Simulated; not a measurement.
Consider the redistribution: `NB(Cl)Cl` + `[CH3][AlH][SiH2]F` → `NB(F)Cl` + `[CH3][AlH][SiH2]Cl`.

Isolated molecules relaxed with PBE0-D4/def2-TZVP; ΔE leaves out vibrations. CCSD(T)/CBS is the MP2 limit (def2-TZVPP, def2-QZVPP) plus CCSD(T) − MP2 in def2-TZVPP, frozen cores. One conformer a species, not always the lowest.

`NB(Cl)Cl`:

Z-matrix (Å, degrees):
```
N
B 1 1.384
H 1 1.005 2 122.3
H 1 1.005 2 122.3 3 180.0
Cl 2 1.761 1 120.3 3 -180.0
Cl 2 1.761 1 120.3 3 0.0
```

`[CH3][AlH][SiH2]F`:

```xyz
10

C     1.644    0.534    0.851
Al    0.247    0.724   -0.496
Si   -1.658   -0.849   -0.562
F    -1.528   -1.959    0.605
H     2.087   -0.467    0.810
H     1.220    0.636    1.856
H     2.446    1.268    0.747
H     0.278    1.884   -1.587
H    -2.978   -0.177   -0.370
H    -1.757   -1.594   -1.853
```

`NB(F)Cl`:

```xyz
6

N    -0.700    0.199   -0.286
B     0.581   -0.068    0.175
F     1.589    0.747   -0.118
Cl    0.919   -1.492    1.162
H    -1.484   -0.394   -0.084
H    -0.906    1.007   -0.849
```

`[CH3][AlH][SiH2]Cl`:

```xyz
10

C    -1.046    1.459    0.621
Al   -0.039    0.547   -0.774
Si    1.034   -1.626   -0.316
Cl    0.685   -2.158    1.666
H    -1.027    0.924    1.573
H    -2.092    1.581    0.320
H    -0.653    2.468    0.786
H     0.111    1.172   -2.230
H     0.513   -2.746   -1.150
H     2.514   -1.622   -0.496
```

| species | SCS-MP2/def2-TZVPP energy (Eh) |
| --- | --- |
| `NB(Cl)Cl` | -1000.17189 |
| `[CH3][AlH][SiH2]F` | -672.42364 |
| `NB(F)Cl` | -640.21927 |
| `[CH3][AlH][SiH2]Cl` | -1032.38541 |

(1) Work out ΔE.

Largest T1 diagnostic among the species: 0.011.

Answers

(1) ΔE = (-640.21927) + (-1032.38541) − (-1000.17189) − (-672.42364) = -0.00915 Eh = -5.7 kcal/mol. CCSD(T)/CBS gives -6.2 kcal/mol.

Leaving LDA and LC-ωPBE aside and taking each functional with its dispersion term where it has one, the values, not all of them listed here, spread over 1.6 kcal/mol, from r2SCAN0-D4 to BLYP-D4. From BLYP to BHLYP (50 % exact exchange), in def2-TZVPP and without D4, ΔE moves by −1.2 kcal/mol.

Wall-clock times of runs on species here (6 to 10 atoms): BLYP-D4/def2-TZVPP single point (4 runs), 2.2 to 6.5 s each; LC-wPBE/def2-TZVPP single point (2 runs), 3.4 to 8 s each; PBE0-D4/def2-TZVP relaxation (4 runs), 20 s to 7.7 min each; PBE0-D4/def2-TZVP vibrational analysis (4 runs), 59 s to 5.8 min each. They ran on 2 threads of various AMD EPYC and Arm Neoverse processors (where recorded). Some hosts were shared, so the times are rough. The program was a development build.
